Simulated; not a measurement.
## Energy profile

The step: C₂H₉NSi (C[SiH](C)N) → C₂H₆Si (C[Si]C) + NH₃ (still joined by a long Si–N bond); bonds formed: N2–H3; bonds broken: Si1–H3; bonds weakened to dative contacts: Si1–N2 (atoms numbered as in the saddle structure below).

```tsv
atom	x (Å)	y (Å)	z (Å)
Si1	0.2594	-0.5467	-0.4453
N2	1.5981	0.6588	0.1738
H3	1.8155	-0.1995	-0.8334
C4	-0.5778	-1.2668	1.0826
C5	-0.9428	0.6994	-1.1871
H6	1.5036	1.6692	0.1326
H7	2.2117	0.3656	0.9221
H8	-0.9446	-0.4585	1.7259
H9	-1.4317	-1.8870	0.7927
H10	0.1023	-1.8950	1.6618
H11	-1.2970	1.4027	-0.4236
H12	-0.4804	1.2670	-1.9982
H13	-1.8163	0.1908	-1.6039
```

Electronic energies by CCSD(T) at an estimated basis limit (MP2 extrapolated from triple and quadruple zeta, plus CCSD(T) − MP2 in triple zeta), on PBE0-D4/def2-TZVP structures; C₂H₉NSi, closed shell; no counterpoise correction. Computed with an electronic-structure code (basis: def2-TZVPP and def2-QZVPP); correlated methods freeze the cores. Extrapolation: Hartree–Fock as exp(−7.88 √X), correlation as X^−2.97.

Q: Give the profile in kJ/mol, counted from the start structure. (To be estimated.)

A: Computed:
| point | kJ/mol |
| --- | --- |
| start structure | 0.0 |
| saddle | 324.0 |
| end structure | 188.8 |
| separated: C₂H₆Si (linked as [CH3][Si][CH3]; Si1, C4, C5, H8, H9, H10, H11, H12, H13; singlet) + NH₃ (N2, H3, H6, H7; singlet) | 281.7 |

No T1 diagnostic of these runs exceeds 0.012. The restricted Hartree–Fock reference is unstable towards an unrestricted one at one or more of these structures.

Losses and insertions of silylenes and their heavier kin drive the gas-phase chemistry of silicon and germanium vapour deposition.

For scale, one of the runs: CCSD(T)/def2-TZVPP, 261 basis functions (an equivalent command: `dft run in.yaml --threads 4`). Time: 65 s of wall clock on 4 CPU threads; the host was shared. Peak host memory: 6.2 GiB.
